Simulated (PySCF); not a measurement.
Predicted microwave data (PBE0-D3(BJ)/def2-SVP geometry optimisation, gas phase (PySCF 2.14.0)) for one isomer of C9H12:

* Rotational constants: A = 2429, B = 808.5, C = 637.8 MHz
* Dipole components: |μa| = 0.01 D, |μb| = 0.46 D, |μc| = 0.05 D
* Inertial defect: -40.83 u·Å²
* κ: -0.81

Task: Which candidate fits, each taken in the one conformer that was computed?
A. `[CH2:1]=[CH:2]/[C:3]([C:4]#[C:5][CH3:6])=[CH:7]\[CH2:8][CH3:9]` with C1–C2–C3–C4 0°, C3–C7–C8–C9 108°
B. `[CH2:1]=[C:2]([CH3:3])[C@@:4]12[CH2:5][CH:6]=[CH:7][C@@H:8]1[CH2:9]2` with C1–C2–C4–C5 21°
C. `[CH:1]#[C:2][C:3]1([CH:4]=[CH2:5])[CH2:6][CH2:7][CH2:8][CH2:9]1` with C2–C3–C4–C5 -2°, C2–C3–C6–C7 -160°, C3–C6–C7–C8 29°, C6–C7–C8–C9 -5°, C7–C8–C9–C3 -21°
D. `[CH:1]#[C:2][C@H:3]1[CH2:4][CH:5]=[CH:6][CH2:7][CH2:8][CH2:9]1` with C2–C3–C4–C5 -164°, C3–C4–C5–C6 -57°, C5–C6–C7–C8 56°, C6–C7–C8–C9 -73°
E. `[CH3:1][CH2:2][c:3]1[cH:4][cH:5][cH:6][cH:7][c:8]1[CH3:9]` with C1–C2–C3–C4 -90° (o-ethyltoluene)

Result: A. It is C=C/C(C#CC)=C\CC, an asymmetric top, point group C1. The candidates at the same level (rigid rotor, commonest isotopes):

```tsv
SMILES	A (MHz)	B (MHz)	C (MHz)	μa (D)	μb (D)	μc (D)	Δ (u·Å²)	point group	rotor
C=C(C)[C@@]12CC=C[C@@H]1C2	3069	1390	1120	0.10	0.47	0.03	-77.02	C1	asymmetric top
C#C[C@H]1CC=CCCC1	3167	1143	889.7	0.68	0.30	0.05	-33.79	C1	asymmetric top
C=C/C(C#CC)=C\CC	2429	808.5	637.8	0.01	0.46	0.05	-40.83	C1	asymmetric top
CCc1ccccc1C	2516	1429	991.2	0.60	0.24	0.04	-44.69	C1	asymmetric top
C#CC1(C=C)CCCC1	2431	1363	1135	0.85	0.00	0.00	-133.34	near Cs	asymmetric top
```

`C#C[C@H]1CC=CCCC1` has B 41 % too high; `C#CC1(C=C)CCCC1` has C 78 % too high; `CCc1ccccc1C` has B 77 % too high; `C=C(C)[C@@]12CC=C[C@@H]1C2` has C 76 % too high. No structure here is proved a minimum.

Time and hardware: 5 timed runs behind this (PBE0-D3(BJ)/def2-SVP geometry optimisation; inputs of 21 atoms) needed 83 s to 5.6 min of wall time each (median 2.7 min), on one thread of AMD EPYC 9R45 (where recorded). Some hosts were shared with other jobs, which can slow a run.
